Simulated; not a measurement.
A set of 12 reactions (redistribution), with CCSD(T)/CBS values in kJ/mol:

| reaction | ΔE |
| --- | --- |
| `[NH2][Mo](=[O])(=[O])[F]` + `C[SiH](Cl)[GeH3]` → `[CH3][Mo]([NH2])(=[O])=[O]` + `F[SiH](Cl)[GeH3]` | -8.2 |
| `C[SiH](F)Br` + `N[SiH2]O[SiH](N)O` → `C[SiH2]Br` + `N[Si@H](F)O[Si@@H](N)O` | -21.9 |
| `C=NB(C)[SiH3]` + `F[C]1=[CH][GeH2]1` → `[SiH3][C]1=[CH][GeH2]1` + `C=NB(C)F` | -238.6 |
| `C[Si](F)(Cl)C#N` + `N[SiH2][SiH3]` → `C[SiH](F)C#N` + `N[SiH2][SiH2]Cl` | 9.0 |
| `N=[C](Cl)[GeH3]` + `BOCN` → `N[CH2][GeH3]` + `BOC(=N)Cl` | 21.4 |
| `O=C=[N][Al]([Cl])[Cl]` + `CC[SiH2]O` → `C[CH2][Al]([Cl])[Cl]` + `O=C=N[SiH2]O` | 30.7 |
| `[CH3][GeH2][BH][AlH2]` + `[F][InH][I]` → `[AlH2][BH][GeH3]` + `[CH3][In]([F])[I]` | -10.3 |
| `N[Si](F)(F)F` + `N[SiH2]S[SiH](N)F` → `N[SiH2]S[Si](N)(F)F` + `N[SiH](F)F` | -1.6 |
| `COB(C)[SeH]` + `BBN` → `NB[SeH]` + `BB(C)OC` | 14.9 |
| `[F][GeH2][GeH3]` + `C=[C]([SiH3])[InH2]` → `[F][GeH2][InH2]` + `C=[C]([SiH3])[GeH3]` | -17.1 |
| `C[Si](C)(N)F` + `BC(B)=C` → `B[Si](C)(N)F` + `BC(=C)C` | 87.4 |
| `O[SiH2]C#[C][GeH2][OH]` + `C[S][GeH3]` → `C[S][GeH2][OH]` + `O[SiH2]C#[C][GeH3]` | -5.1 |

Isolated molecules relaxed with PBE0-D4/def2-TZVP; ΔE leaves out vibrations. CCSD(T)/CBS is the MP2 limit (def2-TZVPP, def2-QZVPP) plus CCSD(T) − MP2 in def2-TZVPP, frozen cores. This one scheme is used for every species. Functionals use def2-TZVPP. B3LYP here is the variant with VWN-RPA as its local correlation; programs differ in this. Elements past krypton have def2 core potentials. For Br, Ge, I, In, Mo, Se outer-core shells are correlated without core-valence functions, which leaves a few kJ/mol of doubt a bond. Scalar relativity is left out up to krypton. Each species was taken in one conformer, which may not be the lowest.

Give the mean, mean absolute and largest difference (level minus CCSD(T)/CBS, kJ/mol) for: PBE0-D4, B3LYP-D4, ωB97M-V, B2PLYP, r2SCAN, PBE0, B3LYP, HF/def2-TZVPP, MP2/def2-TZVPP, SCS-MP2/def2-TZVPP, CCSD(T)/def2-TZVPP, HF/def2-QZVPP, SCS-MP2/def2-QZVPP, HF/CBS(def2). (Best estimate.)

The calculation gave: 
```json
{"level": "PBE0-D4", "mean": "3.0", "mean absolute": "5.3", "largest": "25.5"}
{"level": "B3LYP-D4", "mean": "1.9", "mean absolute": "3.3", "largest": "15.4"}
{"level": "ωB97M-V", "mean": "1.9", "mean absolute": "3.1", "largest": "10.0"}
{"level": "B2PLYP", "mean": "0.9", "mean absolute": "2.2", "largest": "9.6"}
{"level": "r2SCAN", "mean": "3.7", "mean absolute": "4.4", "largest": "20.8"}
{"level": "PBE0", "mean": "2.4", "mean absolute": "5.3", "largest": "25.3"}
{"level": "B3LYP", "mean": "0.6", "mean absolute": "4.2", "largest": "15.4"}
{"level": "HF/def2-TZVPP", "mean": "-3.4", "mean absolute": "6.9", "largest": "-23.4"}
{"level": "MP2/def2-TZVPP", "mean": "1.0", "mean absolute": "3.1", "largest": "-8.7"}
{"level": "SCS-MP2/def2-TZVPP", "mean": "0.4", "mean absolute": "1.9", "largest": "-7.4"}
{"level": "CCSD(T)/def2-TZVPP", "mean": "1.4", "mean absolute": "1.8", "largest": "3.9"}
{"level": "HF/def2-QZVPP", "mean": "-3.6", "mean absolute": "7.0", "largest": "-23.6"}
{"level": "SCS-MP2/def2-QZVPP", "mean": "-0.4", "mean absolute": "1.9", "largest": "-9.9"}
{"level": "HF/CBS(def2)", "mean": "-3.7", "mean absolute": "7.0", "largest": "-23.7"}
```

The largest T1 diagnostic in the set is 0.025, for `[CH3][Mo]([NH2])(=[O])=[O]` (customary mark 0.02).

CCSD(T)/CBS is a level of theory with its own doubt, and the functionals carry their triple-zeta basis error, so these figures describe this set and don't rank the functionals.

Wall times of runs on species here (4 to 14 atoms): PBE0-D4/def2-TZVPP single point (48 runs), 1.2 to 9 s each on 2 to 4 threads, plus one NVIDIA H100 GPU for 5 of the runs; B97M-V/def2-TZVPP single point (35 runs), 3.4 to 19 s each on 2 to 4 threads; wB97M-V/def2-TZVPP single point (48 runs), 2.6 to 23 s each on 2 to 4 threads, plus one NVIDIA H100 GPU for 5 of the runs; CCSD(T)/def2-QZVPP single point (3 runs), 6 to 52 s each on one NVIDIA H100 GPU, with 2 threads; PBE0-D4/def2-TZVP relaxation (48 runs), 7.5 s to 5.6 min each on 2 to 4 threads, plus one NVIDIA H100 GPU for 6 of the runs; PBE0-D4/def2-TZVP vibrational analysis (34 runs), 37 s to 3.9 min each on 2 to 4 threads, plus one NVIDIA H100 GPU for one of the runs. They ran on various AMD EPYC, Arm Neoverse and Intel Xeon processors (where recorded). Some hosts and some GPUs were shared, so the times are rough. The program was a development build.
